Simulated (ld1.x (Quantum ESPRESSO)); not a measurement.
# Logarithmic derivatives: lanthanum (La), ultrasoft

La, ultrasoft, made with ld1.x (Quantum ESPRESSO) 7.5 (PBEsol, scalar-relativistic). Core [Kr] 4d10 5s2, reference 4f0 5p6 5d1 6s0 6p0 (charge +2). Waves: 6s (bound, empty): rcut 2.05, rcutus 2.85 bohr; 6s channel at -0.65 Ry: rcut 2.05, rcutus 2.85 bohr; 5p (bound): rcut 2.75, rcutus 3.20 bohr; 6p (bound, empty): rcut 2.75, rcutus 3.20 bohr; 5d (bound): rcut 2.10, rcutus 2.80 bohr; 5d channel at -0.75 Ry: rcut 2.10, rcutus 2.80 bohr; 4f (bound, empty): rcut 1.70, rcutus 2.10 bohr; 4f channel at 0.6 Ry: rcut 1.70, rcutus 2.10 bohr. Local part: all-electron potential smoothed inside 2.30 bohr (lloc = -1). Core correction: a·sin(br)/r model core, default radius (core density twice the valence density). Augmentation charge: PSQ, inside the norm-conserving radii.

The phase is arctan(r·u′/u) with u = r·R(r), unwrapped; energies in Ry, scanned from -5 to 5 Ry. A pole is an energy at which the radial function vanishes at the test radius. The pseudo phase is shifted by a multiple of π to meet the all-electron one at the reference energy, and phase errors are pseudo minus all-electron; the curves can meet again beyond the range given. Levels narrower than the energy grid can be missing from the lists of poles.

Question: For each channel, where are the poles, and over which energies does the pseudopotential scatter like the atom?

Answer:

```tsv
channel	radius (bohr)	reference energy (Ry)	poles, all-electron	poles, pseudo	unbroken range about the reference energy with phases within 0.05 rad	phase error 1 Ry above the reference energy (rad)
s	3.49	-0.98	-3.76, 0.61	0.57, 4.22	-3.6 to 1.5	-0.001
p	3.49	-0.72	-2.49, 1.55	-4.50, -2.49, 1.43	-4.4 to 3.9	-0.015
d	3.49	-1.08	-0.69, 3.26	-0.69, 2.93	below 0.9	-0.000
f	3.49	-1.25	-1.22, 1.45	-1.22, 1.46	below 2.7	+0.002
```

The ghost test of this file was not conclusive. Its overlap operator is not positive definite in a basis up to 400 Ry (lowest eigenvalue s -0.01, p -0.17), so the file is unfit for use: the generalised eigenproblem breaks down once the basis is large enough, and its test numbers describe a broken file.

Phases in the f channel:

| E (Ry) | all-electron | pseudo |
| --- | --- | --- |
| -5.00 | 1.437 | 1.437 |
| -4.48 | 1.428 | 1.428 |
| -3.96 | 1.418 | 1.418 |
| -3.44 | 1.405 | 1.405 |
| -2.92 | 1.389 | 1.389 |
| -2.40 | 1.365 | 1.365 |
| -1.88 | 1.327 | 1.327 |
| -1.36 | 1.165 | 1.165 |
| -0.84 | -1.896 | -1.895 |
| -0.32 | -2.151 | -2.149 |
| 0.20 | -3.456 | -3.453 |
| 0.72 | -4.460 | -4.459 |
| 1.24 | -4.666 | -4.665 |
| 1.76 | -4.770 | -4.767 |
| 2.28 | -4.873 | -4.860 |
| 2.80 | -5.077 | -5.015 |
| 3.32 | -6.327 | -5.622 |
| 3.84 | -7.525 | -7.281 |
| 4.36 | -7.713 | -7.625 |
| 4.88 | -7.789 | -7.731 |

Timing: the run behind this took 2.5 s of wall time on one thread (processor not recorded).
